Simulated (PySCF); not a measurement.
Molecule: `InChI=1S/C4H9.Ga.H3N.2H/c1-3-4-2;;;;/h3H,4H2,1-2H3;;1H3;;`.

Geometry (Å), atoms numbered from 1 in this order:
```xyz
20

C    -0.921    1.890   -0.591
C    -1.196    0.705    0.326
C    -0.824   -0.617   -0.357
C    -1.062   -1.804    0.586
Ga    1.123   -0.690   -0.990
N     2.235    0.239    0.648
H    -1.551    1.832   -1.476
H    -1.117    2.837   -0.088
H     0.122    1.870   -0.922
H    -0.620    0.815    1.254
H    -2.255    0.701    0.607
H    -1.515   -0.738   -1.206
H    -0.807   -2.739    0.083
H    -2.102   -1.859    0.913
H    -0.433   -1.721    1.476
H     1.733    0.212   -2.115
H     1.864   -2.063   -0.879
H     2.152   -0.308    1.502
H     1.949    1.196    0.850
H     3.217    0.250    0.378
```

Frames of a GFN2-xTB Langevin trajectory at 200 K; GIAO PBE0/pcSseg-1 shieldings in PySCF 2.14, gas phase, non-relativistic; equivalent atoms averaged within each frame.

Scale: TMS for 13C (186.93 ppm), 1H (31.72 ppm); NH3 for 15N (267.73 ppm) (reference shieldings calculated alike). The references are static minima.

Problem. How do the shifts (ppm) fluctuate along the trajectory?

Solution. 
```csv
time (fs),C2,C3,C4,C1,N6,H16,H17,H18/H19/H20,H12,H13/H14/H15
optimised geometry,35.1,29.3,25.7,20.8,21.0,4.83,4.38,1.84,1.08,1.42
250,33.0,31.7,28.8,21.5,28.8,5.06,4.82,2.45,2.05,2.04
425,33.1,32.3,24.7,17.5,13.6,4.99,4.06,1.57,1.95,1.49
625,36.5,35.6,25.2,24.7,23.2,4.87,4.13,2.01,2.10,1.73
800,41.2,33.4,20.0,21.1,19.6,4.80,5.27,1.60,1.90,1.08
1000,33.2,43.3,19.2,20.1,16.1,5.57,4.81,1.72,1.82,1.14
mean of frames,35.4,35.3,23.6,21.0,20.3,5.06,4.62,1.87,1.96,1.49
standard deviation,3.5,4.7,4.0,2.6,6.0,0.31,0.51,0.37,0.11,0.40
```

5 frames give an uncertainty of the mean of about the standard deviation over 2.2 at best, since frames this close in time may not be independent; classical motion lacks zero-point vibration, and the reference would need the same averaging.

Time and hardware: 6 timed runs behind this (PBE0/pcSseg-1 NMR shielding; inputs of 20 atoms) took 18 to 57 s of wall time each (median 19 s), on one thread of AMD EPYC 9R45 or Arm Neoverse N1. The hosts were shared with other jobs.
